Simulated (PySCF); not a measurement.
# Finite-field polarisability of O⁻ (oxygen, charge -1)

[He] 2s2 2p5, 2P determinant. Computed with PySCF 2.14 in aug-cc-pVTZ with one added diffuse shell each of s, p, d, f type (6s5p4d3f, 62 functions), with the non-relativistic Hamiltonian (point nucleus). Frozen: 1s2. Energy changes in a uniform field (μhartree):

```
axis  F (au)        HF       MP2      CCSD   CCSD(T)
   x  0.0039   -99.292  -136.795  -129.991  -143.907
   x  0.0078  -397.598  -548.074  -521.041  -577.224
   y  0.0029   -99.139  -151.216  -141.089  -168.245
   y  0.0058  -401.908  -614.426  -572.223  -685.448
```

By symmetry the remaining axis equals y.

Task: Derive α along x at CCSD(T) from the two fields.

Result: With ΔE = −αF²/2 − γF⁴/24, α = −(16 ΔE(F) − ΔE(2F))/(6F²) = 18.91 bohr³.

Task: And the mean polarisability at each level?

Result: The components xx, yy, zz at CCSD(T) are 18.91, 39.76, 39.76, the third axis being equal by symmetry to one of the two computed. Means: HF 20.00, MP2 29.84, CCSD 27.96, CCSD(T) 32.81 bohr³.
